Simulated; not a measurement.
What each rung costs, and what it gives

Saddle point of CH₇BBrN, singlet (CH₆BN ([BH2][NH][CH3]) + HBr → BH₂Br ([BH2][Br]) + CH₅N ([CH3][NH2]) (still joined by a long B–N bond); bonds formed: B1–Br7, N2–H6; bonds broken: H6–Br7; bonds weakened to dative contacts: B1–N2), PBE0-D4/def2-TZVP structure:

B1  (-0.968, 0.703, 0.610)
N2  (0.216, -0.158, 0.452)
C3  (0.286, -1.187, -0.585)
H4  (-1.107, 1.261, 1.650)
H5  (-1.770, 0.708, -0.266)
H6  (0.798, 0.900, -0.001)
Br7  (0.929, 2.493, -0.590)
H8  (0.703, -0.405, 1.304)
H9  (-0.078, -0.758, -1.518)
H10  (1.318, -1.507, -0.727)
H11  (-0.328, -2.052, -0.328)
(Å)

Barriers are electronic and count from the start structure reached by relaxing down the imaginary mode.

Computed with an electronic-structure code (basis: as named in each row); correlated methods freeze the cores. Filled d shells of the heavier atoms are correlated. The def2 sets are not built for correlating such inner shells, so the correlated values are less sure here. B3LYP uses VWN-RPA correlation. Extrapolation: Hartree–Fock as exp(−7.88 √X), correlation as X^−2.97.

Times are rough, for one single point on 8 threads of a shared host (Arm Neoverse V1).

The estimate by CCSD(T) at an estimated basis limit (MP2 extrapolated from triple and quadruple zeta, plus CCSD(T) − MP2 in triple zeta) is 0.623 eV.

```tsv
method	basis	time (s)	barrier (eV)	method less estimate
HF	STO-3G	under 1	1.271	0.647
PBE-D4	STO-3G	under 1	0.643	0.020
SPW92	def2-SVP	under 1	0.310	-0.314
PBE-D4	def2-SVP	under 1	0.494	-0.129
B3LYP-D4	6-31G	under 1	0.396	-0.227
PBE0-D4	def2-SVP	under 1	0.538	-0.086
SPW92	def2-TZVPP	under 1	0.313	-0.310
PBE-D4	def2-TZVPP	1	0.480	-0.143
BLYP-D4	def2-TZVPP	1	0.577	-0.047
B3LYP-D4	def2-TZVPP	2	0.600	-0.023
BHLYP-D4	def2-TZVPP	2	0.635	0.012
PBE0-D4	def2-TZVPP	2	0.513	-0.110
CAM-B3LYP-D4	def2-TZVPP	2	0.643	0.019
r2SCAN-D4	def2-TZVPP	2	0.472	-0.151
r2SCAN0-D4	def2-TZVPP	3	0.501	-0.123
wB97M-V	def2-SVP	3	0.647	0.024
B2PLYP	def2-TZVPP	3	0.636	0.013
PBE-QIDH	def2-TZVPP	3	0.549	-0.075
RPA on PBE	def2-TZVPP	3	0.724	0.101
CCSD(T)	def2-SVP	4	0.808	0.184
wB97X-V	def2-TZVPP	4	0.625	0.002
wB97M-V	def2-TZVPP	5	0.634	0.010
B97M-V	def2-TZVPP	6	0.678	0.055
MP2	def2-QZVPP	13	0.565	-0.059
CCSD(T)	def2-TZVPP	99	0.672	0.049
```

All methods are single points on the PBE0-D4 structures.

The T1 diagnostic stays at or below 0.010.

Labels in which every atom is bracketed show which atoms are joined, not bond orders.
